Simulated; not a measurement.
Results of a calculation; reference values are marked as such.
Effect of the nuclear size on the radon ion Rn2+, [Hg] 6p4. Code: a radial shooting solver on a logarithmic mesh with Libxc functionals. Model: Dirac Kohn-Sham, PBE, spin-unpolarised, spherical densities, finite nucleus; open shells fill j = l - 1/2 first; Fermi nuclear charge, rms radius 5.6915 fm. The rms radius is varied about that value; shifts are against it.

| rms radius (fm) | total energy shift (eV) | density at nucleus (e/bohr^3) | 1s1/2 shift (meV) | 2s1/2 shift (meV) | 5p1/2 shift (meV) | 6s1/2 shift (meV) | 6p1/2 shift (meV) | 6p3/2 shift (meV) | 7s1/2 (empty) shift (meV) |
|---|---|---|---|---|---|---|---|---|---|
| 4.9516 | -49.2 | 4.022e+06 | -19400 | -3070 | 0.100 | -6.48 | 0.409 | 0.795 | -1.22 |
| 5.3102 | -25.8 | 3.888e+06 | -10200 | -1610 | 0.051 | -3.40 | 0.214 | 0.417 | -0.640 |
| 5.6915 | 0 | 3.76e+06 | 0.000 | 0.000 | 0.000 | 0.000 | 0.000 | 0.000 | 0.000 |
| 5.9362 | 17.0 | 3.684e+06 | 6720 | 1060 | -0.032 | 2.24 | -0.141 | -0.275 | 0.423 |
| 7.029 | 97.5 | 3.393e+06 | 38400 | 6080 | -0.162 | 12.8 | -0.807 | -1.58 | 2.42 |

Slopes of the eigenvalues against <r^2> in GHz/fm^2, as finite differences over the two radii next to the reference (eigenvalue slopes, not the field-shift constants of lines): 1s1/2 580000, 2s1/2 91700, 5p1/2 -2.84, 6s1/2 194, 6p1/2 -12.2, 6p3/2 -23.8, 7s1/2 (empty) 36.5.

Cost: 5 timed runs behind this took 0.2 s of wall time each, on one thread (processor not recorded).
